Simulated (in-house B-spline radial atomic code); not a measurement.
Successive ionisation energies of astatine; each step leads to the configuration of the next row (after the last: [Kr] 4d10 4f14 5s2 5p4). Dirac energy differences include first-order Breit, QED and recoil terms. NIST's values go from ground level to ground level; the uncertainty of those that are theory runs from under 0.1 % in few-electron ions to several per cent in heavy many-electron ones. Computed with a B-spline radial code for spherical atoms: Dirac-Hartree-Fock, average of the configuration, finite nuclei.

```
  ion           configuration  ionisation energy (eV)  tabulated value (eV)    tabulated kind  computed minus tabulated (eV)  highest orbital  largest mean radius (bohr)
   At  [Xe] 4f14 5d10 6s2 6p5                     9.8               9.31751          measured                            0.5            6p3/2                      2.7435
  At+  [Xe] 4f14 5d10 6s2 6p4                       ?                     ?    semi-empirical                              ?                ?                           ?
 At2+  [Xe] 4f14 5d10 6s2 6p3                    27.1                 26.58    semi-empirical                            0.5            6p3/2                      2.4388
 At3+  [Xe] 4f14 5d10 6s2 6p2                    36.7                 39.65    semi-empirical                           -3.0            6p3/2                       2.336
 At4+  [Xe] 4f14 5d10 6s2 6p1                    46.8                 50.39    semi-empirical                           -3.6            6p3/2                      2.2504
 At5+      [Xe] 4f14 5d10 6s2                    71.8                    72  tabulated theory                           -0.2            6s1/2                      1.8039
 At6+      [Xe] 4f14 5d10 6s1                       ?                     ?  tabulated theory                              ?                ?                           ?
 At7+          [Xe] 4f14 5d10                   131.8                 130.1  tabulated theory                            1.7            5d5/2                      1.0925
 At8+           [Xe] 4f14 5d9                   151.8                   149  tabulated theory                            2.8            5d5/2                      1.0715
 At9+           [Xe] 4f14 5d8                   172.4                   169  tabulated theory                            3.4            5d5/2                      1.0523
At10+           [Xe] 4f14 5d7                   193.5                 192.1  tabulated theory                            1.4            5d5/2                      1.0345
At11+           [Xe] 4f14 5d6                   215.2                   212  tabulated theory                            3.2            5d5/2                      1.0177
At12+           [Xe] 4f14 5d5                   237.4                   236  tabulated theory                            1.4            5d5/2                       1.002
At13+           [Xe] 4f14 5d4                   260.1                   263  tabulated theory                           -2.9            5d5/2                     0.98705
At14+           [Xe] 4f14 5d3                   283.3                   287  tabulated theory                           -3.7            5d5/2                     0.97289
At15+           [Xe] 4f14 5d2                       ?                     ?  tabulated theory                              ?                ?                           ?
At16+           [Xe] 4f14 5d1                   331.1                   335  tabulated theory                           -3.9            5d5/2                     0.94654
At17+               [Xe] 4f14                   450.2                   452  tabulated theory                           -1.8            5p3/2                     0.84195
At18+  [Kr] 4d10 4f14 5s2 5p5                   477.5                   481  tabulated theory                           -3.5            5p3/2                     0.83345
```

Question: Fill in the row of At+.

Answer: ionisation energy (eV): 18.1; tabulated value (eV): 17.88; computed minus tabulated (eV): 0.2; highest orbital: 6p3/2; largest mean radius (bohr): 2.5678.

Question: Fill in the row of At6+.

Answer: ionisation energy (eV): 85.1; tabulated value (eV): 85.1; computed minus tabulated (eV): 0.0; highest orbital: 6s1/2; largest mean radius (bohr): 1.7608.

Question: Fill in the row of At15+.

Answer: ionisation energy (eV): 307.0; tabulated value (eV): 311; computed minus tabulated (eV): -4.0; highest orbital: 5d5/2; largest mean radius (bohr): 0.95941.

Question: Where is the largest jump?

Answer: From At to At+, by a factor of 1.84 (9.8365 to 18.099 eV); the highest orbital goes from 6p3/2 to 6p3/2.

Where a p, d or f electron is removed, the computed value is a mean over both j, so it misses the tabulated one by a part of the spin-orbit splitting; averaging over terms and missing correlation add to the gap, relatively most at low charge.

Time and hardware: 20 timed runs behind this took 0.81 to 3.2 s of wall time each (median 1.7 s), on one thread (processor not recorded).
